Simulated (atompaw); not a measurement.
**Logarithmic derivatives: S (Z = 16), PAW (atompaw)**

```
Element                 : sulfur
Generator               : atompaw 4.2.0.5
Type                    : PAW
Functional              : LDA (PW92)
Relativity              : scalar-relativistic
Frozen core             : [Ne]
Valence charge          : 6
Reference configuration : 3s2 3p3.5 (charge +0.5)
Partial waves           : 3s (bound): rc 1.70 bohr; 3s channel at 0.25 Ry: rc 1.70 bohr; 3p (bound): rc 1.50 bohr; 3p channel at 3.4 Ry: rc 1.70 bohr
Local potential         : troulliermartins scheme with l = 2 at -0.5 Ry, radius 1.65 bohr
Core correction         : smooth core density matched at 1.15 bohr
Augmentation charge     : sinc compensation charge, radius 1.50 bohr; PAW radius 1.70 bohr; waves and projectors: custom rrkj gramschmidtortho
```

The phase is arctan(r·u′/u) with u = r·R(r), unwrapped; energies in Ry, scanned from -4 to 5 Ry. A pole is an energy at which the radial function vanishes at the test radius. The pseudo phase is shifted by a multiple of π to meet the all-electron one at the reference energy, and phase errors are pseudo minus all-electron; the curves can meet again beyond the range given. Levels narrower than the energy grid can be missing from the lists of poles.

| channel | radius (bohr) | reference energy (Ry) | poles, all-electron | poles, pseudo | unbroken range about the reference energy with phases within 0.05 rad | phase error 1 Ry above the reference energy (rad) |
| --- | --- | --- | --- | --- | --- | --- |
| s | 1.71 | -1.64 | 1.67 | 1.66 | the whole range | -0.000 |
| p | 1.71 | -0.87 | 2.82 | 2.82 | the whole range | +0.000 |

Note: ghost state, extra bound levels that the all-electron valence spectrum of the same l lacks: p at -160.5 eV. A true bound ghost makes a file unfit for plane-wave use.

Phases in the s channel:

| E (Ry) | all-electron | pseudo |
| --- | --- | --- |
| -4.00 | 1.047 | 1.047 |
| -3.52 | 0.938 | 0.938 |
| -3.04 | 0.758 | 0.758 |
| -2.56 | 0.434 | 0.434 |
| -2.08 | -0.109 | -0.109 |
| -1.60 | -0.682 | -0.682 |
| -1.12 | -1.041 | -1.041 |
| -0.64 | -1.240 | -1.240 |
| -0.16 | -1.360 | -1.360 |
| 0.32 | -1.440 | -1.440 |
| 0.80 | -1.497 | -1.497 |
| 1.28 | -1.541 | -1.541 |
| 1.76 | -1.577 | -1.577 |
| 2.24 | -1.608 | -1.609 |
| 2.72 | -1.636 | -1.637 |
| 3.20 | -1.662 | -1.664 |
| 3.68 | -1.688 | -1.691 |
| 4.16 | -1.714 | -1.720 |
| 4.64 | -1.741 | -1.752 |

Timing: the atompaw run behind this took 0.63 s on one thread (processor not recorded). The command was `atompaw < S.input > S.log`.
